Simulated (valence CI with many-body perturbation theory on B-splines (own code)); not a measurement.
**Energy levels of Cf⁹⁰⁺**

Computed by relativistic CI+MBPT: six valence electrons over a frozen Dirac-Fock core [He], radial functions for each j: 9 s, 9 p, 8 d, 6 f, 3 g, 1 h, with the one-electron correlation potential Σ1, the two-electron term Σ2, the three-electron term Σ3, Breit, model QED; selected CI, second order for the rest, scaled by the run's own slope (own B-spline code, finite nucleus).

The last digits are not significant, and no measured levels were compared; by estimate large intervals hold to a few tenths of a per cent, small ones and those within an open d or f shell to about a per cent. Among the levels kept, up to 1800 cm⁻¹ of a level comes from second order outside the variational space, and about a tenth of that is noise between levels of different J, which matters for small intervals.

Levels 1 to 45 of 50, with energies above the lowest level, (2s^2 2p1/2^2 2p3/2^2) J=2. "Leading %" is the weight of the configuration and term that name the level; weights of strongly mixed levels are sums over their largest components and can fall short, so below about 35 % the name and the second component can differ from the true leading terms, or belong to a minority configuration. In the jj column 3d3/2^4 stands for four electrons in 3d with j = 3/2.

```
No.  Configuration  Term  J  E (Ry)  Leading %                        Leading jj      g     Second component
  1        2s2 2p4    3P  2     0.0         67      2s^2 2p1/2^2 2p3/2^2 (100 %)  1.272      33 % 2s2 2p4 1D
  2        2s2 2p4    1S  0     7.0         66      2s^2 2p1/2^2 2p3/2^2 (100 %)             34 % 2s2 2p4 3P
  3        2s2 2p4    3P  1   398.3        100        2s^2 2p1/2 2p3/2^3 (100 %)  1.445                     
  4        2s2 2p4    1D  2   399.5         67        2s^2 2p1/2 2p3/2^3 (100 %)  1.092      33 % 2s2 2p4 3P
  5         2s 2p5   3P°  2   445.8        100        2s 2p1/2^2 2p3/2^3 (100 %)  1.430                     
  6         2s 2p5   1P°  1   455.3         65        2s 2p1/2^2 2p3/2^3 (100 %)  1.117      35 % 2s 2p5 3P°
  7        2s2 2p4    3P  0   802.6         66              2s^2 2p3/2^4 (100 %)             34 % 2s2 2p4 1S
  8         2s 2p5   3P°  0   846.1        100          2s 2p1/2 2p3/2^4 (100 %)                            
  9         2s 2p5   3P°  1   849.3         65          2s 2p1/2 2p3/2^4 (100 %)  1.231      35 % 2s 2p5 1P°
 10            2p6    1S  0   905.1        100           2p1/2^2 2p3/2^4 (100 %)                            
 11     2s2 2p3 3s   3P°  2  1098.8         50     2s^2 2p1/2^2 2p3/2 3s (100 %)  1.447  23 % 2s2 2p3 3s 5S°
 12     2s2 2p3 3s   1P°  1  1099.8         33     2s^2 2p1/2^2 2p3/2 3s (100 %)  1.100  28 % 2s2 2p3 3s 3D°
 13     2s2 2p3 3p    3D  2  1113.2         26  2s^2 2p1/2^2 2p3/2 3p1/2 (100 %)  1.114   20 % 2s2 2p3 3p 3F
 14     2s2 2p3 3p    3P  1  1113.2         33  2s^2 2p1/2^2 2p3/2 3p1/2 (100 %)  1.433   19 % 2s2 2p3 3p 5P
 15     2s2 2p3 3p    3D  3  1228.1         51  2s^2 2p1/2^2 2p3/2 3p3/2 (100 %)  1.291   23 % 2s2 2p3 3p 5P
 16     2s2 2p3 3p    3P  1  1228.2         34  2s^2 2p1/2^2 2p3/2 3p3/2 (100 %)  1.295   27 % 2s2 2p3 3p 1P
 17     2s2 2p3 3p    3P  2  1231.4         46  2s^2 2p1/2^2 2p3/2 3p3/2 (100 %)  1.288   17 % 2s2 2p3 3p 1D
 18     2s2 2p3 3p    3P  0  1234.4         68  2s^2 2p1/2^2 2p3/2 3p3/2 (100 %)          32 % 2s2 2p3 3p 1S
 19     2s2 2p3 3d   3D°  2  1240.7         33  2s^2 2p1/2^2 2p3/2 3d3/2 (100 %)  1.014  19 % 2s2 2p3 3d 3F°
 20     2s2 2p3 3d   3F°  3  1241.4         27  2s^2 2p1/2^2 2p3/2 3d3/2 (100 %)  1.030  22 % 2s2 2p3 3d 3G°
 21     2s2 2p3 3d   3D°  1  1242.0         37  2s^2 2p1/2^2 2p3/2 3d3/2 (100 %)  1.032  27 % 2s2 2p3 3d 3P°
 22     2s2 2p3 3d   3P°  0  1242.8         66  2s^2 2p1/2^2 2p3/2 3d3/2 (100 %)         23 % 2s2 2p3 3d 5D°
 23     2s2 2p3 3d   3F°  4  1266.0         52  2s^2 2p1/2^2 2p3/2 3d5/2 (100 %)  1.212  23 % 2s2 2p3 3d 5D°
 24     2s2 2p3 3d   3D°  2  1267.3         34  2s^2 2p1/2^2 2p3/2 3d5/2 (100 %)  1.192  22 % 2s2 2p3 3d 1D°
 25     2s2 2p3 3d   3D°  3  1268.7         49  2s^2 2p1/2^2 2p3/2 3d5/2 (100 %)  1.196  15 % 2s2 2p3 3d 1F°
 26     2s2 2p3 3d   1P°  1  1270.3         31  2s^2 2p1/2^2 2p3/2 3d5/2 (100 %)  1.093  28 % 2s2 2p3 3d 3P°
 27     2s2 2p3 3s   5S°  2  1496.3         54     2s^2 2p1/2 2p3/2^2 3s (100 %)  1.553  36 % 2s2 2p3 3s 3D°
 28     2s2 2p3 3s   3S°  1  1497.7         56     2s^2 2p1/2 2p3/2^2 3s (100 %)  1.271  44 % 2s2 2p3 3s 3D°
 29     2s2 2p3 3s   3D°  3  1497.8        100     2s^2 2p1/2 2p3/2^2 3s (100 %)  1.268                     
 30     2s2 2p3 3s   1D°  2  1498.9         68     2s^2 2p1/2 2p3/2^2 3s (100 %)  0.984  31 % 2s2 2p3 3s 3D°
 31     2s2 2p3 3s   3P°  0  1504.6        100     2s^2 2p1/2 2p3/2^2 3s (100 %)                            
 32     2s2 2p3 3s   3P°  1  1504.8         67     2s^2 2p1/2 2p3/2^2 3s (100 %)  1.265  33 % 2s2 2p3 3s 1P°
 33     2s2 2p3 3p    5P  1  1510.1         46  2s^2 2p1/2 2p3/2^2 3p1/2 (100 %)  1.607   22 % 2s2 2p3 3p 3D
 34     2s2 2p3 3p    3F  2  1510.6         33  2s^2 2p1/2 2p3/2^2 3p1/2 (100 %)  1.162   20 % 2s2 2p3 3p 5P
 35     2s2 2p3 3p    3F  3  1511.5         44  2s^2 2p1/2 2p3/2^2 3p1/2 (100 %)  1.046   33 % 2s2 2p3 3p 1F
 36     2s2 2p3 3p    3P  2  1517.2         49   2s^2 2p1/2 2p3/2^2 3p1/2 (99 %)  1.267   22 % 2s2 2p3 3p 1D
 37     2s2 2p3 3p    3D  1  1517.9         74  2s^2 2p1/2 2p3/2^2 3p1/2 (100 %)  0.597   22 % 2s2 2p3 3p 1P
 38     2s2 2p3 3p    3P  0  1524.1         66   2s^2 2p1/2 2p3/2^2 3p1/2 (99 %)          34 % 2s2 2p3 3p 1S
 39      2s 2p4 3s    5P  3  1537.5         68     2s 2p1/2^2 2p3/2^2 3s (100 %)  1.495    32 % 2s 2p4 3s 3D
 40      2s 2p4 3s    3P  2  1541.1         57     2s 2p1/2^2 2p3/2^2 3s (100 %)  1.328    19 % 2s 2p4 3s 3D
 41      2s 2p4 3s    3S  1  1549.9         66     2s 2p1/2^2 2p3/2^2 3s (100 %)  1.942    20 % 2s 2p4 3s 5P
 42      2s 2p4 3s    1P  1  1550.8         36     2s 2p1/2^2 2p3/2^2 3s (100 %)  0.937    34 % 2s 2p4 3s 3D
 43      2s 2p4 3s    3P  2  1551.7         59     2s 2p1/2^2 2p3/2^2 3s (100 %)  1.327    20 % 2s 2p4 3s 1D
 44      2s 2p4 3p   3D°  3  1552.5         41  2s 2p1/2^2 2p3/2^2 3p1/2 (100 %)  1.273   23 % 2s 2p4 3p 5D°
 45      2s 2p4 3p   5P°  2  1552.7         29  2s 2p1/2^2 2p3/2^2 3p1/2 (100 %)  1.533   18 % 2s 2p4 3p 5S°
```

The ionisation energy to 2s2 2p3 2P°_3/2 of the next ion comes out as 29993 eV (NIST: 30000 ± 300 eV (theoretical)). All 50 levels together are meant to be complete up to 1577.9 Ry.

Time and hardware: the run behind this took 3.9 min on one thread of Intel Xeon at 2.3 GHz. The host was shared with other jobs.
